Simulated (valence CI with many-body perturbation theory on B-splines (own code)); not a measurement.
**Ds LXXVIII: electric-dipole lines**

Computed by configuration interaction combined with many-body perturbation theory (CI+MBPT): five valence electrons over a frozen Dirac-Fock core [Ar] 3d10, radial functions for each j: 11 s, 11 p, 10 d, 8 f, 5 g, 2 h, with the one-electron correlation potential Σ1, the two-electron term Σ2, the three-electron term Σ3, Breit, model QED; selected CI, second order for the rest, scaled by the run's own slope (own B-spline code, finite nucleus).

No measured spectrum was set against this ion. As an estimate, large intervals hold to a few tenths of a per cent, small ones and those within an open d or f shell to about a per cent. Among the levels kept, up to 2300 cm⁻¹ of a level comes from second order outside the variational space, and about a tenth of that is noise between levels of different J, which matters for small intervals.

Lines 1 to 50 of 564 in falling wavelength, among levels below 2203.7 eV, chosen from the strongest by gf and those to the six lowest levels. Wavelengths and rates use the calculated energies. Electric multipoles are in the length gauge, E1 and E2 with the static RPA response of the core. Weak lines are less certain than strong ones. Lines between different terms over intervals too small for the method are left out, as are lines whose strength nearly cancels. Where a level lies close to another of its J and parity, the split of strength between their lines is uncertain. The highest levels of a list are the least certain.

Levels are named by their leading jj configuration (3d3/2^4 stands for four electrons in 3d with j = 3/2), which in mixed levels can hold well under half, so a name can repeat and another be missing. Letters in brackets count levels of one name in rising energy.

```
λ vac (Å)                               Upper                               Lower   A (s⁻¹)  log gf  Branch %
    121.9          (4s^2 4p1/2^2 5p1/2) J=1/2             (4s^2 4p1/2^2 5s) J=1/2  4.32e+10   -0.72       0.1
    72.27          (4s 4p1/2^2 4d3/2^2) J=5/2          (4s^2 4p1/2 4d3/2^2) J=3/2  2.62e+10   -0.91       8.6
    70.63      (4s 4p1/2^2 4d3/2 4f5/2) J=9/2  (4s^2 4p1/2 4d3/2 4f5/2) J=7/2 [b]  2.99e+10   -0.65      11.8
    68.66      (4s 4p1/2^2 4p3/2 4d3/2) J=7/2  (4s^2 4p1/2 4p3/2 4d3/2) J=5/2 [b]  2.76e+10   -0.81      12.2
    68.19     (4s 4p1/2^2 4d3/2 4f7/2) J=11/2  (4s^2 4p1/2 4d3/2 4f7/2) J=9/2 [b]  4.31e+10   -0.44       6.1
    68.19  (4s 4p1/2^2 4d3/2 4f5/2) J=7/2 [b]  (4s^2 4p1/2 4d3/2 4f5/2) J=5/2 [b]  3.51e+10   -0.71       1.3
    67.55      (4s 4p1/2^2 4d3/2 4d5/2) J=9/2  (4s^2 4p1/2 4p3/2 4f5/2) J=7/2 [b]  3.00e+10   -0.69       6.7
    67.03  (4s 4p1/2^2 4d3/2 4f7/2) J=9/2 [b]  (4s^2 4p1/2 4d3/2 4f7/2) J=9/2 [b]  1.62e+10   -0.96       2.0
    66.73      (4s 4p1/2 4p3/2^2 4d3/2) J=9/2          (4s^2 4p3/2^2 4d3/2) J=7/2  3.72e+10   -0.61       0.5
    66.16      (4s 4p1/2^2 4d3/2 4f7/2) J=3/2  (4s^2 4p1/2 4d3/2 4f7/2) J=5/2 [b]  4.40e+10   -0.94       4.4
    65.02      (4s 4p1/2^2 4p3/2 4f5/2) J=9/2  (4s^2 4p1/2 4d3/2 4d5/2) J=7/2 [b]  4.08e+10   -0.59       1.2
    63.96      (4s 4p1/2^2 4p3/2 4d5/2) J=9/2      (4s^2 4p1/2 4p3/2 4d5/2) J=9/2  3.00e+10   -0.74      35.8
    63.25     (4s 4p1/2^2 4p3/2 4f7/2) J=11/2     (4s^2 4p1/2 4p3/2 4f7/2) J=11/2  3.36e+10   -0.62       4.1
    62.71  (4s 4p1/2^2 4p3/2 4d5/2) J=7/2 [a]  (4s^2 4p1/2 4p3/2 4d5/2) J=5/2 [b]  2.52e+10   -0.92       0.8
    62.71  (4s 4p1/2^2 4d3/2 4f5/2) J=5/2 [a]  (4s^2 4p1/2 4d3/2 4f5/2) J=3/2 [a]  3.67e+10   -0.89       2.7
    62.63          (4s 4p1/2^2 4d5/2^2) J=9/2          (4s^2 4p1/2 4d5/2^2) J=9/2  3.54e+10   -0.68       0.9
    62.46          (4s 4p1/2^2 4p3/2^2) J=5/2          (4s^2 4p1/2 4p3/2^2) J=5/2  3.37e+10   -0.93       0.8
    62.10  (4s 4p1/2^2 4p3/2 4f7/2) J=9/2 [a]  (4s^2 4p1/2 4p3/2 4f7/2) J=9/2 [b]  2.74e+10   -0.80       2.5
    61.71          (4s 4p1/2^2 4d5/2^2) J=9/2          (4s^2 4p1/2 4d5/2^2) J=7/2  5.67e+10   -0.49       1.4
    61.66  (4s 4p1/2^2 4p3/2 4f7/2) J=9/2 [a]  (4s^2 4p1/2 4p3/2 4f7/2) J=7/2 [b]  2.71e+10   -0.81       2.5
    61.24          (4s 4p1/2^2 4d3/2^2) J=3/2          (4s^2 4p1/2 4d3/2^2) J=5/2  6.89e+10   -0.81      26.1
    61.12  (4s 4p1/2^2 4d3/2 4f7/2) J=7/2 [a]  (4s^2 4p1/2 4d3/2 4f7/2) J=5/2 [a]  2.45e+10   -0.96       3.0
    61.02     (4s 4p1/2^2 4p3/2 4f7/2) J=11/2  (4s^2 4p1/2 4p3/2 4f7/2) J=9/2 [a]  6.37e+10   -0.37       7.7
    61.00          (4s 4p1/2^2 4d5/2^2) J=5/2          (4s^2 4p1/2 4d5/2^2) J=5/2  4.65e+10   -0.81       1.2
    60.90  (4s 4p1/2^2 4d3/2 4f5/2) J=3/2 [a]  (4s^2 4p1/2 4d3/2 4f5/2) J=5/2 [a]  5.61e+10   -0.90       4.3
    60.81      (4s 4p1/2^2 4p3/2 4f5/2) J=9/2      (4s^2 4p1/2 4p3/2 4f5/2) J=9/2  4.01e+10   -0.65       1.2
    60.80      (4s 4p1/2^2 4p3/2 4d5/2) J=9/2  (4s^2 4p1/2 4p3/2 4d5/2) J=7/2 [a]  5.34e+10   -0.53      63.7
    60.70  (4s 4p1/2^2 4d3/2 4f5/2) J=3/2 [b]      (4s^2 4p1/2 4d3/2 4f5/2) J=1/2  4.73e+10   -0.98       2.2
    60.60  (4s 4p1/2^2 4d3/2 4f7/2) J=5/2 [a]      (4s^2 4p1/2 4d3/2 4f7/2) J=3/2  4.03e+10   -0.88       4.5
    60.57  (4s 4p1/2^2 4p3/2 4f7/2) J=7/2 [a]  (4s^2 4p1/2 4p3/2 4f7/2) J=5/2 [a]  4.86e+10   -0.67       2.8
    60.55  (4s 4p1/2^2 4p3/2 4d5/2) J=5/2 [a]  (4s^2 4p1/2 4p3/2 4d5/2) J=5/2 [a]  4.20e+10   -0.86       0.9
    60.46          (4s 4p1/2^2 4d5/2^2) J=5/2          (4s^2 4p1/2 4d5/2^2) J=3/2  5.40e+10   -0.75       1.4
    60.26  (4s 4p1/2^2 4p3/2 4f7/2) J=7/2 [a]  (4s^2 4p1/2 4p3/2 4f7/2) J=7/2 [a]  2.95e+10   -0.89       1.7
    60.15  (4s 4p1/2^2 4p3/2 4f7/2) J=9/2 [a]  (4s^2 4p1/2 4p3/2 4f7/2) J=7/2 [a]  3.31e+10   -0.75       3.1
    60.11  (4s 4p1/2^2 4d3/2 4d5/2) J=5/2 [a]  (4s^2 4p1/2 4d3/2 4d5/2) J=5/2 [a]  3.58e+10   -0.93       2.3
    60.05  (4s 4p1/2^2 4p3/2 4f5/2) J=5/2 [a]  (4s^2 4p1/2 4p3/2 4f5/2) J=7/2 [a]  3.62e+10   -0.93       1.4
    60.04  (4s 4p1/2^2 4d3/2 4d5/2) J=7/2 [a]  (4s^2 4p1/2 4d3/2 4d5/2) J=7/2 [a]  4.16e+10   -0.75       3.7
    60.03  (4s 4p1/2^2 4p3/2 4f5/2) J=7/2 [a]  (4s^2 4p1/2 4p3/2 4f5/2) J=7/2 [a]  3.87e+10   -0.78       1.2
    60.02  (4s 4p1/2^2 4p3/2 4f5/2) J=7/2 [a]  (4s^2 4p1/2 4p3/2 4f5/2) J=5/2 [a]  2.58e+10   -0.95       0.8
    60.01  (4s 4p1/2^2 4p3/2 4d3/2) J=5/2 [a]  (4s^2 4p1/2 4p3/2 4d3/2) J=5/2 [a]  4.24e+10   -0.86      18.1
    60.00      (4s 4p1/2^2 4p3/2 4f7/2) J=3/2  (4s^2 4p1/2 4p3/2 4f7/2) J=5/2 [b]  7.45e+10   -0.79       8.1
    59.99            (4s 4p1/2 4p3/2^3) J=5/2                (4s^2 4p3/2^3) J=3/2  5.42e+10   -0.76       0.3
    59.92      (4s 4p1/2^2 4p3/2 4d3/2) J=7/2      (4s^2 4p1/2 4p3/2 4d3/2) J=7/2  4.43e+10   -0.72      19.5
    59.88  (4s 4p1/2^2 4d3/2 4f5/2) J=5/2 [a]  (4s^2 4p1/2 4d3/2 4f5/2) J=5/2 [a]  4.16e+10   -0.87       3.1
    59.83  (4s 4p1/2^2 4p3/2 4f7/2) J=5/2 [a]  (4s^2 4p1/2 4p3/2 4f7/2) J=7/2 [b]  3.23e+10   -0.98       2.1
    59.81  (4s 4p1/2^2 4d3/2 4f7/2) J=9/2 [a]  (4s^2 4p1/2 4d3/2 4f7/2) J=7/2 [a]  3.68e+10   -0.71       4.8
    59.80  (4s 4p1/2^2 4d3/2 4f7/2) J=7/2 [a]  (4s^2 4p1/2 4d3/2 4f7/2) J=7/2 [a]  4.01e+10   -0.76       4.9
    59.78          (4s 4p1/2^2 4p3/2^2) J=5/2          (4s^2 4p1/2 4p3/2^2) J=3/2  4.84e+10   -0.81       1.1
    59.56  (4s 4p1/2^2 4p3/2 4d5/2) J=5/2 [a]  (4s^2 4p1/2 4p3/2 4d5/2) J=3/2 [a]  5.33e+10   -0.77       1.2
    59.48      (4s 4p1/2^2 4d3/2 4d5/2) J=9/2      (4s^2 4p1/2 4d3/2 4d5/2) J=9/2  4.51e+10   -0.62      10.1
```

(1) How does gf follow from A for the line at 59.88 Å?

Answers

(1) gf = 1.4992 × (2J+1)_upper × A / σ², with σ = 1670097 cm⁻¹ and 2J+1 = 6: gf = 0.134.

The run behind this took 5.4 min of wall time on one thread of Arm Neoverse V1. The host was shared, so the time is rough.
